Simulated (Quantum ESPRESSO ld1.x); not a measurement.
ld1.x (Quantum ESPRESSO 7.5) input

```
 &input
    zed=98.0,
    iswitch=1,
    rel=1,
    dft='SLA-VWN',
    config='[Rn] 5f10 7s2',
    verbosity='high',
    prefix='ld1',
    max_out_wfc=37,
    file_charge='ld1.rho',
 /
```

Command: `OMP_NUM_THREADS=1 ld1.x < ld1.in > ld1.out`

It prints:

```
     Program LD1 v.7.5 starts

     --------------------------- All-electron run ----------------------------

     scalar relativistic calculation

     atomic number is 98.00
     dft =SLA-VWN   lsd =0 sic =0 latt =0  beta=0.20 tr2=1.0E-14
     Exchange-correlation= SLA-VWN
                           (   1   2   0   0   0   0   0)
     mesh =2149 r(mesh) =  99.38811 a.u. xmin = -8.00 dx = 0.00800
     1 Ry =  13.60569312 eV, c = 137.03599908

     n l     nl                  e(Ry)          e(Ha)          e(eV)
     1 0     1S 1( 2.00)   -9976.489174853   -4988.244587426-135737.0501579
     2 0     2S 1( 2.00)   -1911.948017484    -955.974008742 -26013.3779930
     2 1     2P 1( 6.00)   -1547.995805881    -773.997902940 -21061.5558905
     3 0     3S 1( 2.00)    -492.252361878    -246.126180939  -6697.4345748
     3 1     3P 1( 6.00)    -392.835863684    -196.417931842  -5344.8042090
     4 0     4S 1( 2.00)    -129.833974688     -64.916987344  -1766.4812165
     4 1     4P 1( 6.00)     -97.483700185     -48.741850092  -1326.3333092
     3 2     3D 1(10.00)    -315.470894827    -157.735447413  -4292.2001842
     5 0     5S 1( 2.00)     -29.599225375     -14.799612687   -402.7179771
     5 1     5P 1( 6.00)     -19.269896365      -9.634948182   -262.1802965
     4 2     4D 1(10.00)     -68.054850241     -34.027425120   -925.9334079
     6 0     6S 1( 2.00)      -4.158333441      -2.079166721    -56.5770087
     5 2     5D 1(10.00)      -9.295034585      -4.647517293   -126.4653881
     4 3     4F 1(14.00)     -37.890914014     -18.945457007   -515.5321482
     6 1     6P 1( 6.00)      -1.789789002      -0.894894501    -24.3513199
     5 3     5F 1(10.00)      -0.310896908      -0.155448454     -4.2299679
     7 0     7S 1( 2.00)      -0.306798495      -0.153399248     -4.1742062

     final scf error:  5.4E-15 reached in  38 iterations

     Etot =  -65859.556459 Ry,  -32929.778230 Ha, -896064.914402 eV

     Ekin =   79969.485979 Ry,   39984.742990 Ha, 1088040.285436 eV
     Encl = -169090.103184 Ry,  -84545.051592 Ha,-2300588.054063 eV
     Eh   =   24290.092437 Ry,   12145.046219 Ha,  330483.543630 eV
     Exc  =   -1029.031691 Ry,    -514.515846 Ha,  -14000.689405 eV

     normalization and overlap integrals

     s(1S/1S) =  1.000000  <r> =   0.0124  <r2> =    0.0002  r(max) =   0.0072
     s(1S/2S) = -0.063753
     s(1S/3S) = -0.027702
     s(1S/4S) = -0.014203
     s(1S/5S) = -0.007360
     s(1S/6S) = -0.003272
     s(1S/7S) = -0.000938
     s(2S/2S) =  1.000000  <r> =   0.0519  <r2> =    0.0032  r(max) =   0.0438
     s(2S/3S) = -0.018500
     s(2S/4S) = -0.009008
     s(2S/5S) = -0.004609
     s(2S/6S) = -0.002043
     s(2S/7S) = -0.000585
     s(2P/2P) =  1.000000  <r> =   0.0494  <r2> =    0.0030  r(max) =   0.0382
     s(2P/3P) = -0.013619
     s(2P/4P) = -0.006340
     s(2P/5P) = -0.003114
     s(2P/6P) = -0.001186
     s(3S/3S) =  1.000000  <r> =   0.1342  <r2> =    0.0207  r(max) =   0.1238
     s(3S/4S) = -0.006741
     s(3S/5S) = -0.003306
     s(3S/6S) = -0.001451
     s(3S/7S) = -0.000415
     s(3P/3P) =  1.000000  <r> =   0.1401  <r2> =    0.0228  r(max) =   0.1289
     s(3P/4P) = -0.005445
     s(3P/5P) = -0.002563
     s(3P/6P) = -0.000968
     s(4S/4S) =  1.000000  <r> =   0.2888  <r2> =    0.0941  r(max) =   0.2756
     s(4S/5S) = -0.002456
     s(4S/6S) = -0.001047
     s(4S/7S) = -0.000299
     s(4P/4P) =  1.000000  <r> =   0.3142  <r2> =    0.1121  r(max) =   0.2985
     s(4P/5P) = -0.001953
     s(4P/6P) = -0.000719
     s(3D/3D) =  1.000000  <r> =   0.1279  <r2> =    0.0191  r(max) =   0.1055
     s(3D/4D) = -0.004001
     s(3D/5D) = -0.001680
     s(5S/5S) =  1.000000  <r> =   0.5883  <r2> =    0.3869  r(max) =   0.5616
     s(5S/6S) = -0.000720
     s(5S/7S) = -0.000203
     s(5P/5P) =  1.000000  <r> =   0.6668  <r2> =    0.4991  r(max) =   0.6282
     s(5P/6P) = -0.000486
     s(4D/4D) =  1.000000  <r> =   0.3249  <r2> =    0.1213  r(max) =   0.3009
     s(4D/5D) = -0.001439
     s(6S/6S) =  1.000000  <r> =   1.3000  <r2> =    1.8910  r(max) =   1.1818
     s(6S/7S) = -0.000112
     s(5D/5D) =  1.000000  <r> =   0.7731  <r2> =    0.6790  r(max) =   0.7026
     s(4F/4F) =  1.000000  <r> =   0.3157  <r2> =    0.1159  r(max) =   0.2585
     s(4F/5F) = -0.000739
     s(6P/6P) =  1.000000  <r> =   1.6608  <r2> =    3.1221  r(max) =   1.4434
     s(5F/5F) =  1.000000  <r> =   1.2045  <r2> =    1.8441  r(max) =   0.8720
     s(7S/7S) =  1.000000  <r> =   3.8847  <r2> =   17.1824  r(max) =   3.2382

     ------------------------ End of All-electron run ------------------------
```

Run on one thread of a shared host, so times are rough (Intel(R) Xeon(R) Processor @ 2.60GHz): 0.76 s of CPU time, 0.78 s wall, 38 iterations on 2149 mesh points.
